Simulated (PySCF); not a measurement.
**²⁹Si chemical shifts**

Level of theory: GFN2-xTB structure, shieldings: GIAO PBE0/pcSseg-1, in PySCF 2.14.0 with density-fitted response routines (one conformer, one averaged value for each set of equivalent atoms, gas phase, relativity neglected).

Shieldings were converted by a linear fit to measured shifts: ²⁹Si: δ = 279.94 − 0.822σ (rms 8.9 ppm, 72 shifts, 25.8 ppm with the 6 outliers that the fit left out vs TMS, solution or neat liquid). Occasional misses reach two or three times the rms, and more in compound classes unlike the fitted ones.

**Question.** Give the ²⁹Si shifts of `C#CC[Si@](C)(C#N)C(=O)O`, `C=C1O[Si@@H](N)C=C[C@@H]1O`, `N#C[C@H]1CC[SiH2]OCO1`, `C[Si@@H]1C=C[SiH2]C[SiH2]1`, `C[SiH](C)CCCCl`, `CO[Si@H](C([SiH3])[SiH3])C(F)(F)F`.

**Answer.** 
```json
{"compound": "C#CC[Si@](C)(C#N)C(=O)O", "environment": "silicon bonded to 4 C", "δ (ppm)": "-39.0"}
{"compound": "C=C1O[Si@@H](N)C=C[C@@H]1O", "environment": "silicon bonded to C, N, O, H, in a 6-membered ring", "δ (ppm)": "-36.5"}
{"compound": "N#C[C@H]1CC[SiH2]OCO1", "environment": "silicon bonded to C, O, 2 H, in a 7-membered ring", "δ (ppm)": "-20.4"}
{"compound": "[CH3:1][Si@@H:2]1[CH:3]=[CH:4][SiH2:5][CH2:6][SiH2:7]1", "environment": "Si5: silicon bonded to 2 C, 2 H, in a 6-membered ring", "δ (ppm)": "-53.9"}
{"compound": "[CH3:1][Si@@H:2]1[CH:3]=[CH:4][SiH2:5][CH2:6][SiH2:7]1", "environment": "Si2: silicon bonded to 2 C, Si, H, in a 6-membered ring", "δ (ppm)": "-57.5"}
{"compound": "[CH3:1][Si@@H:2]1[CH:3]=[CH:4][SiH2:5][CH2:6][SiH2:7]1", "environment": "Si7: silicon bonded to C, Si, 2 H, in a 6-membered ring", "δ (ppm)": "-74.9"}
{"compound": "C[SiH](C)CCCCl", "environment": "silicon bonded to 3 C, H", "δ (ppm)": "-20.3"}
{"compound": "[CH3:1][O:2][Si@H:3]([CH:4]([SiH3:5])[SiH3:6])[C:7]([F:8])([F:9])[F:10]", "environment": "Si3: silicon bonded to 2 C, O, H", "δ (ppm)": "-22.0"}
{"compound": "[CH3:1][O:2][Si@H:3]([CH:4]([SiH3:5])[SiH3:6])[C:7]([F:8])([F:9])[F:10]", "environment": "Si5: silicon bonded to C, 3 H", "δ (ppm)": "-64.7"}
{"compound": "[CH3:1][O:2][Si@H:3]([CH:4]([SiH3:5])[SiH3:6])[C:7]([F:8])([F:9])[F:10]", "environment": "Si6: silicon bonded to C, 3 H", "δ (ppm)": "-68.4"}
```

Timing: 6 timed runs behind this (PBE0/pcSseg-1 NMR shielding; inputs of 17 to 21 atoms) needed 33 s to 2.3 min of wall time each (median 69 s), on one thread of various Arm Neoverse processors. The hosts were shared, so the times are rough.
